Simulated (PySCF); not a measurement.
Match the calculated data to a structure.

All candidates are C4H11NSi.

| technique | computed result |
| --- | --- |
| UV, strongest line | among the 10 lowest singlet transitions: S7 at 6.46 eV (192 nm, f = 0.125) [TDDFT B3LYP/def2-SVPD] |
| Valence photoelectron | vertical ionisation energy: 8.24 eV [ΔSCF B3LYP/def2-SVPD] |
| 13C NMR | chemical shifts (computed TMS as zero) by class: 43.8 (2 C), 0.3 (2 C) ppm [GIAO PBE/pcSseg-1] |
| Triplet | lowest triplet excitation (Tamm–Dancoff): 5.20 eV [TDA B3LYP/def2-SVPD] |
| Rotational structure | rotational constants A, B, C: 5.155, 1.910, 1.632 GHz [PBE0-D3(BJ)/def2-SVP] |
| Polarisability | 85.7 au [B3LYP/def2-SVPD] |
| UV, first state | lowest singlet excitation: 5.56 eV (223 nm, f = 0.000) [TDDFT B3LYP/def2-SVPD] |

The electronic properties come from PySCF, for the isolated species, density fitting. Levels stand in brackets. Geometry: PBE0-D3(BJ)/def2-SVP, one conformer, isolated molecule. NMR values are class means; diastereotopic atoms form classes of their own.

Problem. Which candidate is it?
A. `CN[SiH]1CCC1`
B. `C=CCN(C)[SiH3]`
C. `CN(C)[SiH]1CC1`
D. `C=N[SiH2]CCC`

Solution. C. It is `CN(C)[SiH]1CC1`. Numbering: `[CH3:1][N:2]([CH3:3])[SiH:4]1[CH2:5][CH2:6]1`. Its formula, C4H11NSi, gives 1 degree of unsaturation: 1 ring and 0 π bonds in the structure found. 4 carbons fall into 2 classes; from least to most shielded: N-methyl carbon [C1/C3] (43.8 ppm, 2 C), ring sp3 carbon bound to silicon [C5/C6] (0.3 ppm, 2 C). The first electron is taken from the HOMO, whose largest Löwdin shares are 0.53 on the silicon-bound nitrogen, 0.08 on each of 2 atoms of one kind (N-methyl carbon) and 0.07 on the SiH silicon. The optimised geometry has point group Cs and is an asymmetric top.

The others, at the same levels:
- `C=CCN(C)[SiH3]` fails: it has 4 carbon classes against 2; its computed 13C shifts are 141.0 (1 C), 118.0 (1 C), 57.6 (1 C), 37.6 (1 C) ppm and rotational constant A is 4.432 GHz (against 5.155 GHz).
- `C=N[SiH2]CCC` fails: it has 4 carbon classes against 2; its computed 13C shifts are 173.2 (1 C), 23.8 (1 C), 18.5 (1 C), 16.9 (1 C) ppm, rotational constant A is 8.324 GHz (against 5.155 GHz) and smallest rotational constant is 1.136 GHz (against 1.632 GHz).
- `CN[SiH]1CCC1` fails: it has 3 carbon classes against 2; its computed 13C shifts are 36.0 (1 C), 25.7 (2 C), 15.4 (1 C) ppm, rotational constant A is 7.462 GHz (against 5.155 GHz) and smallest rotational constant is 1.431 GHz (against 1.632 GHz).

Each candidate is one conformer, not necessarily the lowest. The conformers computed, where there is a choice (atom-mapped SMILES and torsion angles):
- `[CH3:1][N:2]([CH3:3])[SiH:4]1[CH2:5][CH2:6]1`: C1–N2–Si4–C5 124°
- `[CH2:1]=[CH:2][CH2:3][N:4]([CH3:5])[SiH3:6]`: C1–C2–C3–N4 12°, C2–C3–N4–C5 79°
- `[CH2:1]=[N:2][SiH2:3][CH2:4][CH2:5][CH3:6]`: C1–N2–Si3–C4 120°, N2–Si3–C4–C5 162°, Si3–C4–C5–C6 61°
- `[CH3:1][NH:2][SiH:3]1[CH2:4][CH2:5][CH2:6]1`: C1–N2–Si3–C4 131°

Wall times with 17 atoms in the input: PBE/pcSseg-1 NMR shielding (4 runs), 26 to 46 s each; PBE0-D3(BJ)/def2-SVP geometry optimisation (4 runs), 2.3 to 3 min each; TDDFT B3LYP/def2-SVPD, 4.8 min. They ran on one thread of Arm Neoverse N1 (where recorded). Each time covers all that its run computed. Some hosts were shared with other jobs.
